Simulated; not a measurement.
Reaction (isomerisation): `N#CS[SiH3]` → `N=C1[SiH2]S1`

Gas-phase electronic energies from the program, PBE0-D4/def2-TZVP geometries. CCSD(T)/CBS adds triple-zeta CCSD(T) − MP2 to the extrapolated MP2 energy (def2 sets, frozen cores). Functionals use def2-TZVPP. Each species was taken in one conformer, which may not be the lowest.

CCSD(T)/CBS gives +0.62 eV.

Task: Another level gave +1.07 eV. Which?
A. r2SCANh-D4/def2-TZVPP
B. HF/def2-TZVPP
C. CAM-B3LYP-D4/def2-TZVPP
D. BHLYP-D4/def2-TZVPP

Result: B. HF/def2-TZVPP 1.07, BHLYP-D4 0.69, CAM-B3LYP-D4 0.64, r2SCANh-D4 0.39 eV.

Task: What do rigid-rotor, harmonic-oscillator terms from PBE0-D4/def2-TZVP frequencies (298.15 K, 1 bar) make of the CCSD(T)/CBS value? (Estimate.)

Result: the program gave: ΔZPE = +0.10 eV, ΔH = +0.69 eV, ΔS = -20 J/(mol·K), ΔG = +0.75 eV.

Largest T1 diagnostic among the species: 0.017.

From r2SCAN to r2SCAN0 (25 % exact exchange), in def2-TZVPP and without D4, ΔE moves by +0.05 eV. Leaving LDA and LC-ωPBE aside and taking each functional with its dispersion term where it has one, the values, not all of them listed here, spread over 0.40 eV, from PBE-D4 to BHLYP-D4. LDA lies −0.25 eV from PBE without D4.

CCSD(T)/CBS has its own doubt, a few kJ/mol and more with outer-core shells, so smaller differences from it don't rank the levels.

Wall times of runs on species here (7 atoms): LC-wPBE/def2-TZVPP single point (2 runs), 1.8 to 2.5 s each; PBE0-D4/def2-TZVP vibrational analysis (2 runs), 89 to 98 s each. They ran on 2 threads of Arm Neoverse V2 or Intel Xeon Platinum 8488C. The hosts were shared, so the times are rough. The program was a development build.
